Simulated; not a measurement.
Isolated molecules relaxed with PBE0-D4/def2-TZVP; ΔE leaves out vibrations. CBS: MP2 limit from def2 TZ/QZ plus the TZ coupled-cluster correction, frozen cores. DFT in def2-TZVPP. B3LYP here is the variant with VWN-RPA as its local correlation; programs differ in this. One conformer a species, not always the lowest.

`[CH3][Al]([NH2])[AlH2]` + `BO[SiH2]S` → `BO[SiH2]SC` + `[NH2][AlH][AlH2]`  (substitution at a C–Al bond)

| level | ΔE (kcal/mol) | difference from CCSD(T)/CBS |
| --- | --- | --- |
| r2SCAN-D4 | 13.7 | 0.4 |
| PBE0-D4 | 12.9 | -0.4 |
| B3LYP-D4 | 12.6 | -0.7 |
| ωB97X-V | 12.5 | -0.8 |
| ωB97M-V | 13.4 | 0.1 |
| B2PLYP | 13.6 | 0.3 |
| PBE | 13.2 | -0.1 |
| r2SCAN | 13.8 | 0.5 |
| PBE0 | 13.4 | 0.1 |
| HF/def2-TZVPP | 12.7 | -0.6 |
| MP2/def2-TZVPP | 13.7 | 0.4 |
| SCS-MP2/def2-TZVPP | 13.0 | -0.3 |
| CCSD/def2-TZVPP | 13.8 | 0.5 |
| HF/def2-QZVPP | 12.7 | -0.6 |
| HF/CBS(def2) | 12.7 | -0.6 |
| CCSD/CBS(def2) | 13.5 | 0.2 |
| CCSD(T)/CBS | 13.3 | 0 |

Largest T1 diagnostic among the species: 0.013.

The D4 term adds −1.0 kcal/mol with B3LYP and −0.6 kcal/mol with PBE0; it sums over pairs of atoms, weighted by their polarisabilities, and B3LYP, whose exchange is more repulsive, gets the larger term. In def2-TZVPP, CCSD(T) changes the Hartree–Fock value by +0.9 kcal/mol (the triples alone add −0.2 kcal/mol) and MP2 changes it by +1.0 kcal/mol.

CCSD(T)/CBS has its own doubt, a few kJ/mol and more with outer-core shells, so smaller differences from it don't rank the levels.

Wall-clock times of runs on species here (8 to 12 atoms): PBE0-D4/def2-TZVPP single point (4 runs), 2.5 to 6 s each on 2 to 4 threads; B97M-V/def2-TZVPP single point (3 runs), 8.5 to 11 s each on 2 threads; MP2/def2-QZVPP single point (4 runs), 13 to 47 s each on 2 to 4 threads; CCSD(T)/def2-TZVPP single point (4 runs), 24 s to 6.6 min each on 2 to 4 threads. They ran on various Arm Neoverse and Intel Xeon processors. The hosts were shared with other jobs. The program was a development build.
